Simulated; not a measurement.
Reactions of `[NH2][Cd][F]`.

Program: an electronic-structure code. Geometries: PBE0-D4/def2-TZVP. ΔE: electronic, gas phase. CCSD(T)/CBS is the MP2 limit (def2-TZVPP, def2-QZVPP) plus CCSD(T) − MP2 in def2-TZVPP, frozen cores. This one scheme is used for every species. Double bonds are as drawn, so ΔE can hold a change between cis and trans. Functionals use def2-TZVPP. B3LYP here is the variant with VWN-RPA as its local correlation; programs differ in this. def2 core potentials past Kr. For Cd outer-core shells are correlated without core-valence functions, which leaves a few kJ/mol of doubt a bond. One conformer a species, not always the lowest.

```json
{"reaction": "`[NH2][Cd][F]` + CH₃OH → `C[O][Cd][F]` + NH₃", "CCSD(T)/CBS(def2) (kcal/mol)": "?"}
{"reaction": "`[NH2][Cd][F]` + HCl → `[NH2][Cd][Cl]` + H–F", "CCSD(T)/CBS(def2) (kcal/mol)": "-20.7"}
{"reaction": "`[NH2][Cd][F]` + `C/C(Cl)=C/F` → `[CH3][Cd][NH2]` + `F/C=C(\\F)Cl`", "CCSD(T)/CBS(def2) (kcal/mol)": "32.2"}
{"reaction": "`[NH2][Cd][F]` + `C[SiH](C)[AlH2]` → `[CH3][Cd][F]` + `C[SiH](N)[AlH2]`", "CCSD(T)/CBS(def2) (kcal/mol)": "-12.2"}
```

Problem. Fill in the missing values. (Best estimate.)

Solution. The program gave: `[NH2][Cd][F]` + CH₃OH → `C[O][Cd][F]` + NH₃: -0.1 kcal/mol.

Largest T1 diagnostic: 0.018, for `C[O][Cd][F]`.

Wall-clock times of runs on species here (2 to 13 atoms): PBE0-D4/def2-TZVPP single point (13 runs), 0.15 to 7 s each; PBE0-D4/def2-TZVP vibrational analysis (11 runs), 1.2 s to 3.6 min each. They ran on 2 to 4 threads of AMD EPYC 7R13 or Arm Neoverse V1 (where recorded). Some hosts were shared with other jobs. The program was a development build.
